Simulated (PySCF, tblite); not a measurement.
Structures optimised with GFN2-xTB, isolated species. One conformer each, none proved a minimum here. Atom numbers follow the mapped SMILES. Open shells are treated by occupation alone.

Problem. Rank these C–O bonds from shortest to longest.
A. O1–C2 in `[O:1]=[C:2]([CH2:3][O:4][SiH3:5])[SiH2:6][OH:7]` with O1–C2–C3–O4 0°, C2–C3–O4–Si5 0°, O1–C2–Si6–O7 178°, C2–Si6–O7–H 180°
B. C6–O8 in `[CH2:1]=[CH:2]/[C:3]([CH3:4])=[N:5]\[C@@H:6]([SiH3:7])[O:8][CH3:9]` with C1–C2–C3–C4 11°, C3–N5–C6–Si7 -94°, N5–C6–O8–C9 76°
C. C3–O5 in `[CH3:1][O:2][C:3]([CH3:4])=[O+:5]` (charge +1 and doublet state) with C1–O2–C3–C4 164°
D. C4–O5 in `[F:1][CH:2]([F:3])[CH2:4][O:5][SiH3:6]` with F1–C2–C4–O5 -80°, C2–C4–O5–Si6 67°

Solution. C (1.194 Å), A (1.210 Å), D (1.382 Å), B (1.423 Å).

- 1.194 Å: drawn double, ends: carbon bonded to C and 2 O; oxygen bonded to C
- 1.210 Å: drawn double, carbonyl oxygen to carbonyl carbon
- 1.382 Å: drawn single, sp3 carbon bound to oxygen to silyl ether oxygen
- 1.423 Å: drawn single, sp3 carbon bound to oxygen to ether oxygen

Problem. Rank these C–Si bonds from shortest to longest.
A. C6–Si7 in `[CH2:1]=[CH:2]/[C:3]([CH3:4])=[N:5]\[C@@H:6]([SiH3:7])[O:8][CH3:9]` with C1–C2–C3–C4 11°, C3–N5–C6–Si7 -94°, N5–C6–O8–C9 76°
B. C2–Si3 in `[N:1]#[C:2][SiH2:3][SiH2:4][CH2:5][CH2:6][CH2:7][SH:8]` with C2–Si3–Si4–C5 -57°, Si3–Si4–C5–C6 178°, Si4–C5–C6–C7 177°, C5–C6–C7–S8 -63°, C6–C7–S8–H -63°
C. C2–Si6 in `[O:1]=[C:2]([CH2:3][O:4][SiH3:5])[SiH2:6][OH:7]` with O1–C2–C3–O4 0°, C2–C3–O4–Si5 0°, O1–C2–Si6–O7 178°, C2–Si6–O7–H 180°

Solution. B (1.868 Å), C (1.910 Å), A (1.927 Å).

- 1.868 Å: drawn single, cyano carbon to SiH2 silicon
- 1.910 Å: drawn single, carbonyl carbon to oxygen-bound silicon
- 1.927 Å: drawn single, sp3 carbon bound to oxygen to SiH3 silicon

Problem. Rank these C–N bonds from shortest to longest.
A. N5–C6 in `[CH2:1]=[CH:2]/[C:3]([CH3:4])=[N:5]\[C@@H:6]([SiH3:7])[O:8][CH3:9]` with C1–C2–C3–C4 11°, C3–N5–C6–Si7 -94°, N5–C6–O8–C9 76°
B. N4–C6 in `[CH3:1][CH:2]([CH3:3])[N:4]([CH3:5])[CH3:6]` with C1–C2–N4–C5 -75°
C. N1–C2 in `[N:1]#[C:2][SiH2:3][SiH2:4][CH2:5][CH2:6][CH2:7][SH:8]` with C2–Si3–Si4–C5 -57°, Si3–Si4–C5–C6 178°, Si4–C5–C6–C7 177°, C5–C6–C7–S8 -63°, C6–C7–S8–H -63°

Solution. C (1.146 Å), A (1.398 Å), B (1.447 Å).

- 1.146 Å: drawn triple, cyano nitrogen to cyano carbon
- 1.398 Å: drawn single, imine nitrogen to sp3 carbon bound to oxygen
- 1.447 Å: drawn single, tertiary amine nitrogen to N-methyl carbon

The numbers are calculated, not measured.
